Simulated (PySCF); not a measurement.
[Pt(CN)(CO)3]-, C₄NO₃Pt (charge -1 and singlet state).
SMILES: `N#[C][Pt-](<-[C-]#[O+])(<-[C-]#[O+])<-[C-]#[O+]`

The closed-shell ground state was solved at several levels (PySCF, density fitting, gas phase). Geometry: PBE0-D3(BJ)/def2-SVP; no solvent, vibrations or thermal averaging. Atoms past krypton carry effective core potentials; spin–orbit coupling is left out. The geometry's basis has no diffuse functions, a weakness for an anion. No diffuse functions stand in pcSseg-1 (def2-TZVP on Pt), which bears on an anion's orbital energies.

| level | basis functions | HOMO (eV) | LUMO (eV) | gap (eV) |
| --- | --- | --- | --- | --- |
| PBE0/pcSseg-1 (def2-TZVP on Pt) | 176 | -2.46 | 3.11 | 5.57 |
| CAM-B3LYP/def2-SVPD | 204 | -3.76 | 4.05 | 7.81 |

Q: Estimate the row for KT2/pcSseg-1 (def2-TZVP on Pt), a basis of 176 functions; the other rows only guide the guess.

A: HOMO -1.54 eV, LUMO 2.16 eV, gap 3.70 eV.

Q: Over all these levels, which gives the widest orbital gap and which the narrowest?

A: CAM-B3LYP/def2-SVPD (range-separated hybrid) has the widest, 7.81 eV, and KT2/pcSseg-1 (def2-TZVP on Pt) (GGA) the narrowest, 3.70 eV. Functional and basis both differ between the two, so the spread mixes both effects.

Wall times with 9 atoms in the input: KT2/pcSseg-1 Pt:def2-TZVP NMR shielding, 90 s; PBE0/pcSseg-1 Pt:def2-TZVP NMR shielding, 93 s; TDDFT CAM-B3LYP/def2-SVPD, 2.6 min. They ran on one thread of Intel Xeon at 2.5 GHz. This isn't a like-for-like benchmark. The hosts were shared, so the times are rough.
